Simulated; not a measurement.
The gradient vanishes at this geometry of ScOF.

```xyz
3

Sc     0.0000     0.0000     0.0942
O      0.0000     0.0000     1.8021
F      0.0000     0.0000    -1.8962
```
Charge 0, spin multiplicity 1.

Is this stationary point a minimum or a saddle point for PBE/def2-TZVP, restricted as run? Give the evidence from the Hessian.

Saddle of order 2, 190i, 190i cm⁻¹. Modes (cm⁻¹): 190i, 190i, 529, 924. The lowest imaginary mode moves mainly O2, F3, Sc1. Stepping along it and relaxing lowers the energy by 12.2 kcal/mol: the bonds are kept, in a shape that is bent, 118° (that point against this one: F–Sc 1.90 against 1.99 Å; sorted bond angles differing by up to 62°), and the point group is then Cs (minimum).
